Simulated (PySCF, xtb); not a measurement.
C2H2BF2N, SMILES FB1C=N[C@H]1F.

Coordinates come from a PBE0-D3(BJ)/def2-SVP optimisation. The structure was generated by enumeration; whether it is a known compound was not checked.

Computed with C-PCM-ωB97X/def2-SVP (PySCF).

The values are the electrostatic part of the solvation free energy, E(continuum) − E(gas) at the gas-phase geometry, in a cavity of scaled van der Waals radii (PySCF's table); cavitation and dispersion terms are not included. In vacuum the orbital gap is 10.83 eV. The dipole moment in vacuum is 2.50 D.

| solvent | ε | ΔG(elec) (kcal/mol) | dipole (D) | gap (eV) |
|---|---|---|---|---|
| water | 78.36 | -4.7 | 3.13 | 10.98 |
| 2-propanol | 19.26 | -4.4 | 3.10 | 10.97 |
| methanol | 32.61 | -4.6 | 3.11 | 10.97 |

For comparison, GFN2-xTB/ALPB(water) (xtb, at the GFN2-xTB geometry, all terms of that model) gives -3.8 kcal/mol.
